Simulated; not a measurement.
Input:
A basis named .json is the Basis Set Exchange file of that set.

Input:
```yaml
crystal:
  periodic: [false, false, false]
  atoms:
    - {symbol: C, position_ang: [-0.00000000, -0.00000000, -1.36999048]}
    - {symbol: C, position_ang: [-0.00000000, -0.00000000, -0.00255813]}
    - {symbol: N, position_ang: [0.00000000, 0.00000000, 1.17647024]}
basis:
  gaussian:
    orbitals: aug-cc-pVQZ
    fitting: {mean_field: def2-universal-jkfit, correlation: aug-cc-pVQZ-RIFIT.json}
total_charge: -1
magnetization: {spin_polarized: true, initial_magnetization: 2}
correlation: {method: mp2, electrons: outside_noble_gas}
```

Task: Which total energy does the run end on?

Result: -130.61090 Eh (RI-MP2/aug-cc-pVQZ). The basis has 240 functions.

This state (charge -1, triplet) is run at the relaxed geometry of the species with charge 0 and multiplicity 2.

The determinant is spin-contaminated: <S^2> is 2.21 against 2.00 for a pure state.
